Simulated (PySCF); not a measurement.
**Structure revision by computed shifts**

A compound C₅H₄O₂ gives the data below (simulated from a calculation) and was assigned the structure `O=Cc1ccco1`.

$^{13}$C{$^{1}$H} NMR (computed): δ 189.1 (CH), 152.0 (CH), 148.1 (CH), 133.6 (C), 118.6 (CH).

$^{1}$H NMR (600 MHz, computed): δ 10.27 (s, 1H), 8.34 (d, J = 1.6 Hz, 1H), 7.54 (dd, J = 2.4, 1.6 Hz, 1H), 6.98 (d, J = 2.4 Hz, 1H).

Method: structure optimised with GFN2-xTB, shielding tensors at PBE0/pcSseg-1 (GIAO), B3LYP/pcJ-1 coupling constants (without the spin–dipole term), in PySCF 2.14.0 with density-fitted response routines (isolated molecule, one computed conformer, relativity neglected).

Chemical shifts δ = σref − σ; $^{1}$H, $^{13}$C vs TMS, all at this level.

Question: Compare with the shifts computed for the proposed structure, pairing carbons in order of shift.

Answer: Structure with atom numbers: `[O:1]=[CH:2][c:3]1[cH:4][cH:5][cH:6][o:7]1`. Hydrogens are named by the atom that carries them.

| atom | computed for proposal | given list | difference |
| --- | --- | --- | --- |
| C2 | 182.3 | 189.1 | -6.8 |
| C3 | 160.3 | 152.0 | +8.3 |
| C6 | 152.6 | 148.1 | +4.5 |
| C4 | 124.6 | 133.6 | -9.0 |
| C5 | 119.8 | 118.6 | +1.2 |

The rms difference is 6.6 ppm and the largest -9.0 ppm at C4 (aromatic CH). The carbon types in order of shift don't match either: CH, C, CH, CH, CH for the proposal against CH, CH, CH, C, CH in the data. The proposal doesn't fit.

Question: Which isomer fits?

Answer: SMILES C(=O)c1ccoc1.

1. Carbon types of the structure: 1 × C, 4 × CH, which accounts for all hydrogens.
2. δC 189.1: aldehyde carbonyl carbon; low-lying n→π* states of the double bond to the heteroatom give a large paramagnetic term (-244 ppm).
3. δC 133.6: substituted aromatic carbon.
4. δC 118.6: aromatic CH.
5. δH 10.27: hydrogen on an aldehyde carbonyl carbon; the formyl region, downfield of aromatic protons.

Other isomers checked: O=c1ccocc1 (rms 9.7 ppm).

The data come from this structure; uniqueness wasn't tested.

Multiplet labels drop couplings under 1 Hz and merge nearly equal ones. Unscaled 3J(H,H) at this level run about 10 % above measured values. Shifts are as computed. Against solution values, carbons near 30 ppm lie about +3 ppm off and those near 130 ppm about +5 ppm. Of 1211 compounds with measured shifts, 218 miss one by over three times the rms of a fit or turn the order of signals round; such compounds aren't used in these exercises.

Wall time of the runs with 11 atoms in the input: PBE0/pcSseg-1 NMR shielding (3 runs), 10 to 17 s each; B3LYP/pcJ-1 indirect spin-spin coupling, 38 s. They ran on one thread (processor not recorded). Each time covers all that its run computed.
